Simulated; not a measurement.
Species: Nd3+. Configuration: [Xe] 4f3 (the NIST ground configuration).

All-electron calculation, Dirac Kohn-Sham, BLYP, spin-unpolarised, spherical densities, point nucleus; open shells are shared between the two j in proportion to 2j + 1. Program: a radial shooting solver on a logarithmic mesh with Libxc functionals.

Energy parts (hartree):
total: -9629.2208
kinetic: 10386.2552
electron-nucleus: -23465.0814
Hartree: 3672.5454
exchange-correlation: -222.9400

Orbitals (lengths in bohr, moments of r in powers of bohr; r(90%) holds 90 % of the orbital's charge):
1s1/2: occ. 2; eigenvalue (hartree) -1594.877; r(90%) 0.0426; <r^4> 1.526e-06
2s1/2: occ. 2; eigenvalue (hartree) -258.7889; r(90%) 0.156; <r^4> 0.0002479
2p1/2: occ. 2; eigenvalue (hartree) -244.8899; r(90%) 0.139; <r^4> 0.0001551
2p3/2: occ. 4; eigenvalue (hartree) -225.7712; r(90%) 0.147; <r^4> 0.0001966
3s1/2: occ. 2; eigenvalue (hartree) -57.04207; r(90%) 0.391; <r^4> 0.009933
3p1/2: occ. 2; eigenvalue (hartree) -51.10855; r(90%) 0.384; <r^4> 0.009168
3p3/2: occ. 4; eigenvalue (hartree) -47.29336; r(90%) 0.402; <r^4> 0.01096
3d3/2: occ. 4; eigenvalue (hartree) -36.95944; r(90%) 0.375; <r^4> 0.008222
3d5/2: occ. 6; eigenvalue (hartree) -36.13488; r(90%) 0.380; <r^4> 0.008691
4s1/2: occ. 2; eigenvalue (hartree) -12.23892; r(90%) 0.871; <r^4> 0.2505
4p1/2: occ. 2; eigenvalue (hartree) -9.99808; r(90%) 0.906; <r^4> 0.2905
4p3/2: occ. 4; eigenvalue (hartree) -9.16501; r(90%) 0.946; <r^4> 0.3460
4d3/2: occ. 4; eigenvalue (hartree) -5.47986; r(90%) 1.05; <r^4> 0.5182
4d5/2: occ. 6; eigenvalue (hartree) -5.33188; r(90%) 1.06; <r^4> 0.5481
4f5/2: occ. 1.28571; eigenvalue (hartree) -1.13339; r(90%) 1.65; <r^4> 3.653
4f7/2: occ. 1.71429; eigenvalue (hartree) -1.11637; r(90%) 1.67; <r^4> 3.819
5s1/2: occ. 2; eigenvalue (hartree) -2.46861; r(90%) 2.06; <r^4> 7.800
5p1/2: occ. 2; eigenvalue (hartree) -1.84427; r(90%) 2.31; <r^4> 12.38
5p3/2: occ. 4; eigenvalue (hartree) -1.71943; r(90%) 2.43; <r^4> 14.94

The highest occupied level is 4f7/2 at -30.378 eV. Summed over all electrons, <r^2> = 37.45 bohr^2, which gives a Langevin (diamagnetic) susceptibility term of -29.7 x 10^-6 cm^3/mol. The density falls to 0.001 e/bohr^3 at r = 3.40 bohr.

The calculation behind this took 0.14 s (wall time) on one thread (processor not recorded).
